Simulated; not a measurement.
Results of a calculation; reference values are marked as such.
Question: Orbital eigenvalues (eV) of the radon ion Rn3+, [Hg] 6p3, of relativity; Dirac values are averaged over j with weights 2j + 1. Spin-unpolarised spherical Kohn-Sham, PBE, point nucleus unless stated (finite: rms radius 5.6915 fm), a radial shooting solver on a logarithmic mesh with Libxc functionals. A level marked "c x" has the speed of light scaled by that factor and shares open shells by 2j + 1; other Dirac levels either fill j = l - 1/2 first or share by 2j + 1.

| shell | non-rel. |
|---|---|
| 3d | -2941.0 |
| 4s | -881.94 |
| 4p | -769.23 |
| 4d | -560.25 |
| 4f | -274.12 |
| 5s | -190.95 |
| 5p | -150.53 |
| 5d | -82.299 |
| 6s | -44.453 |
| 6p | -34.045 |
| 5f (empty) | -17.154 |
| 7s (empty) | -16.829 |

Give the values at the level "Dirac, c x 2".

Answer: 
shell       Dirac, c x 2  change of magnitude (%)
3d               -2936.2                    -0.17
4s               -921.88                    +4.53
4p               -783.98                    +1.92
4d               -557.94                    -0.41
4f               -267.72                    -2.34
5s               -199.22                    +4.33
5p               -152.74                    +1.47
5d               -81.114                    -1.44
6s               -45.709                    +2.83
6p               -34.207                    +0.48
5f (empty)       -16.504                    -3.79
7s (empty)       -17.135                    +1.82

Of two timed runs behind this, the shorter took 0.19 s of wall time and the longer 0.26 s, on one thread (processor not recorded).
